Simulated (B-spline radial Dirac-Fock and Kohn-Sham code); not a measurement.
Binding energies of U³⁴⁺

System: uranium as U³⁴⁺, configuration [Kr] 4d10 4f12; nuclear rms radius 5.8571 fm (A = 238).

These are calculated numbers from a B-spline atomic structure program; the model is ΔSCF Dirac-Fock with Breit, self-energy and vacuum polarisation, finite nucleus, configuration average. Correlation energy is missing from these numbers. Energies are counted from the vacuum level.

All terms are in eV, carry their sign (relaxation lowers the binding energy) and add up to the binding energy; ⟨r⟩ is the mean radius of the orbital in the initial state.

| subshell | −ε (Koopmans) | relaxation | Breit | QED | binding energy | ⟨r⟩ (bohr) |
| --- | --- | --- | --- | --- | --- | --- |
| K | 117565.9 | -85.05 | -479.16 | -256.23 | 116745.5 | 0.014 |
| L1 | 23043.2 | -44.25 | -59.85 | -42.46 | 22896.7 | 0.057 |
| L2 | 22237.3 | -49.84 | -98.89 | -3.38 | 22085.2 | 0.046 |
| L3 | 18402.3 | -44.00 | -53.06 | -5.59 | 18299.6 | 0.056 |
| M1 | 6700.8 | -19.06 | -12.34 | -10.08 | 6659.3 | 0.147 |
| M2 | 6335.9 | -20.49 | -20.50 | -1.15 | 6293.8 | 0.138 |
| M3 | 5439.1 | -17.59 | -10.46 | -1.55 | 5409.5 | 0.156 |
| M4 | 4865.7 | -20.86 | -9.31 | 0.63 | 4836.1 | 0.135 |
| M5 | 4684.7 | -19.88 | -6.32 | 0.18 | 4658.7 | 0.140 |
| N1 | 2501.0 | -4.09 | -3.34 | -2.81 | 2490.8 | 0.315 |
| N2 | 2335.1 | -4.26 | -5.39 | -0.30 | 2325.1 | 0.313 |
| N3 | 2088.5 | -3.26 | -2.60 | -0.43 | 2082.2 | 0.345 |
| N4 | 1822.9 | -3.58 | -2.08 | 0.15 | 1817.4 | 0.339 |
| N5 | 1776.1 | -3.26 | -1.32 | 0.03 | 1771.6 | 0.348 |
| N6,7 | 1427.9 | -3.89 | -0.37 | 0.11 | 1423.8 | 0.333 |

For the deepest level, K (1s), the Breit terms make up -0.410 % of the binding energy, QED -0.219 % and orbital relaxation -0.073 %.

Spin-orbit splittings: 2p 3785.6 eV, 3p 884.3 eV, 3d 177.4 eV, 4p 242.9 eV, 4d 45.84 eV.

Going to the tabulated ground configuration of the next ion removes an electron from N6,7 (4f), computed at 1423.8 eV. NIST lists 1370 ± 70 eV as the ionisation energy of this species (theoretical), -53.79 eV from the computed value, within the stated uncertainty.
